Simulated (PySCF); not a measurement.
Positional isomers: styrene silyl+vinyl. Isolated molecules, 0 K electronic values unless said otherwise. One relaxed conformer stands for each flexible species; it need not be the lowest. Strings in code marks are SMILES.

The four lowest singlet excitations (Tamm–Dancoff). Level of theory: B3LYP-D3(BJ)/def2-TZVP // B3LYP-D3(BJ)/def2-SVP (PySCF). B3LYP has the VWN-RPA correlation part, as in Gaussian. Excitations are Tamm–Dancoff values on a coarser integration grid. The basis has no diffuse functions, so Rydberg states are missing or too high.

| state | energy (eV) | wavelength (nm) | oscillator strength |
|---|---|---|---|
| S1 | 4.33 | 286 | 1.285 |
| S2 | 4.45 | 279 | 0.165 |
| S3 | 5.17 | 240 | 0.009 |
| S4 | 5.22 | 237 | 0.162 |

Question: Name which member gives these states.
(A) `C=C/C=C/c1ccc([SiH3])cc1` (C–C–C–C torsion 180°, C–C–C–C torsion -2°)
(B) `C=CC(=C)c1ccccc1[SiH3]` (C–C–C–C torsion -176°, C–C–C–C torsion -110°)
(C) `C=CC(=C)c1cccc([SiH3])c1` (C–C–C–C torsion 171°, C–C–C–C torsion 126°)
(D) `C=CC(=C)c1ccc([SiH3])cc1` (C–C–C–C torsion -170°, C–C–C–C torsion -127°)

Answer: A, `C=C/C=C/c1ccc([SiH3])cc1` (C–C–C–C torsion 180°, C–C–C–C torsion -2°)
